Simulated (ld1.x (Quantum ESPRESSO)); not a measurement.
## Cutoff test, gallium (Ga), PAW

ld1.x (Quantum ESPRESSO) 7.5 input, shortened:

```
&input
   title='Ga', zed=31., rel=1, dft='PBE', iswitch=3,
   config='[Ar] 3d10 4s1.5 4p1.5'
 /
 &inputp
   pseudotype=3, lpaw=.true., tm=.true., lloc=-1, rcloc=1.20,
   nlcc=.true.,
   which_augfun='PSQ', rmatch_augfun_nc=.true.
 /
6
4S  1  0   1.50   0.00  1.25  1.65  0.0
4S  1  0   0.00   0.85  1.25  1.65  0.0
4P  2  1   1.50   0.00  1.75  1.95  0.0
4P  2  1   0.00   1.05  1.75  1.95  0.0
3D  3  2  10.00   0.00  1.10  1.50  0.0
3D  3  2   0.00  -0.15  1.10  1.50  0.0
 &test
   configts(1)='3d10 4s1.5 4p1.5'
 /
```

The pseudo-atom Hamiltonian at the reference potential is diagonalised in spherical Bessel functions j_l(qr) that vanish at 20 bohr, with q² up to the cutoff. All-electron valence levels (Ry): 4s -0.6997, 4p -0.2189, 3d -1.4790.

Q: How do the lowest levels (Ry) of each channel move with the cutoff, and are there ghosts?

A:

```tsv
cutoff (Ry)	s #1	s #2	p #1	d #1	f #1	Σ f·Δε (mRy)
8	-0.6907	-0.0326	-0.2189	-0.1605	0.1021	13199.3
15	-0.6990	-0.0332	-0.2189	-1.0047	0.1021	4745.2
30	-1.7404	-0.6996	-0.2190	-1.4461	0.1021	330.1
45	-2.4089	-0.6997	-0.2190	-1.4776	0.1021	14.3
70	-2.5246	-0.6997	-0.2190	-1.4788	0.1021	2.2
100	-2.5309	-0.6997	-0.2190	-1.4790	0.1021	0.6
400	-2.5311	-0.6997	-0.2190	-1.4790	0.1021	0.0
```

Result: ghost state, extra bound levels that the all-electron valence spectrum of the same l lacks: s at -34.4 eV (a true bound ghost makes a file unfit for plane-wave use); 10 mRy is reached at 50 Ry and 1 mRy at 80 Ry.

The calculation behind this took 1.5 s (wall time) on one thread (processor not recorded).
